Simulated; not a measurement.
All-electron atom: Ni V in [Ar] 3d6.

Method: non-relativistic Kohn-Sham, PBE, spin-unpolarised, spherical densities, point nucleus; computed with a radial shooting solver on a logarithmic mesh with Libxc functionals.

Energy parts (hartree):
total: -1503.50685
kinetic: 1502.49356
electron-nucleus: -3533.10040
Hartree: 587.93537
exchange-correlation: -60.83538

Orbitals (lengths in bohr, moments of r in powers of bohr; <r^-3> diverges for s and p1/2; r(90%) holds 90 % of the orbital's charge):
[
 {"orbital": "1s", "occ.": "2", "eigenvalue (hartree)": "-300.8458", "<r^4>": "0.00004140", "r(90%)": "0.0977", "<r^-3>": "-", "<r>": "0.05484"},
 {"orbital": "2s", "occ.": "2", "eigenvalue (hartree)": "-37.77527", "<r^4>": "0.009156", "r(90%)": "0.384", "<r^-3>": "-", "<r>": "0.2483"},
 {"orbital": "2p", "occ.": "6", "eigenvalue (hartree)": "-33.27764", "<r^4>": "0.006678", "r(90%)": "0.354", "<r^-3>": "597.6", "<r>": "0.2166"},
 {"orbital": "3s", "occ.": "2", "eigenvalue (hartree)": "-6.24653", "<r^4>": "0.6229", "r(90%)": "1.10", "<r^-3>": "-", "<r>": "0.7372"},
 {"orbital": "3p", "occ.": "6", "eigenvalue (hartree)": "-4.85850", "<r^4>": "0.7815", "r(90%)": "1.16", "<r^-3>": "79.41", "<r>": "0.7607"},
 {"orbital": "3d", "occ.": "6", "eigenvalue (hartree)": "-2.53067", "<r^4>": "1.631", "r(90%)": "1.39", "<r^-3>": "8.605", "<r>": "0.8371"},
 {"orbital": "4s", "occ.": "0", "eigenvalue (hartree)": "-1.69860", "<r^4>": "28.12", "r(90%)": "2.85", "<r^-3>": "-", "<r>": "1.976"},
 {"orbital": "4p", "occ.": "0", "eigenvalue (hartree)": "-1.37090", "<r^4>": "43.90", "r(90%)": "3.19", "<r^-3>": "10.64", "<r>": "2.197"}
]

The highest occupied level is 3d at -68.863 eV. The electron density at the nucleus is 1.495e+04 e/bohr^3. Virial ratio -V/T = 2.00067. For comparison, the ionisation energy in NIST's Atomic Spectra Database is 76.1 eV (semi-empirical). In exact Kohn-Sham theory the highest level is minus the ionisation energy, but local and semilocal functionals leave it too shallow, through self-interaction and a potential that decays too fast; potentials with the right tail come closer.

Beside tabulated values, note that spin-unpolarised runs miss the spin-polarisation part of the exchange energy of open shells.

Timing: the run behind this took 0.11 s of wall time on one thread (processor not recorded).
